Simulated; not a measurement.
Someone proposes this structure and relaxes it. HfHCl3, start shape: seesaw, trans Cl/H.

```xyz
5

Hf    -0.2777    -0.4811     0.1424
H     -0.2777    -0.4811     2.2079
Cl    -0.2777    -0.4811    -2.6350
Cl     2.4997    -0.4811     0.1424
Cl    -1.6664     1.9242     0.1424
```
Charge 0, spin multiplicity 1.

What does the optimisation end at, by PBE/def2-TZVP with def2 ECPs, restricted?

After 10 energy evaluations the energy has fallen by 105.0 kcal/mol and the intended bonds are there, in a shape that is tetrahedral. The end point (C3v): minimum.

Final geometry:
Bond lengths (Å): Hf1–H2 1.835, Hf1–Cl3 2.330, Hf1–Cl4 2.330, Hf1–Cl5 2.330; angles (°): H2–Hf1–Cl3 104.9, H2–Hf1–Cl4 104.9, H2–Hf1–Cl5 104.9, Cl3–Hf1–Cl4 113.6, Cl3–Hf1–Cl5 113.6, Cl4–Hf1–Cl5 113.7.

Spin–orbit coupling is left out, which matters for heavy atoms. Bonds are judged by distance (1.2 times the sum of covalent radii, 1.32 for bridging hydrogen, 1.5 where pieces are held stiffly; atoms across a flat four-ring of two O, N, S or halogen bridges, and doubly bridged s-block atoms, are not joined).
